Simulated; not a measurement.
Question: The francium ion Fr+, [Rn]. Calculated with a radial shooting solver on a logarithmic mesh with Libxc functionals: non-relativistic Kohn-Sham, PBE, spin-polarised, spherical densities, point nucleus. Every spin shell is full or empty, so the densities are truly spherical. Functionals are evaluated on that one density, not self-consistently. Rank these orbital-free kinetic functionals by their error against the exact value of the orbitals, and give that value: Thomas-Fermi, von Weizsacker, TF + vW/9, LC94, APBEK, revAPBEK, Pearson, DePristo-Kress.

Answer: Exact: 22474.7 hartree. From best to worst, with 100 (|E| - |E exact|)/|E exact| (equal figures are ties): LC94 +0.04, APBEK +0.06, DePristo-Kress -0.18, revAPBEK +0.19, TF + vW/9 -0.65, Pearson -0.80, Thomas-Fermi -4.48, von Weizsacker -65.59.

Cost: the run behind this took 0.44 s of wall time on one thread (processor not recorded).
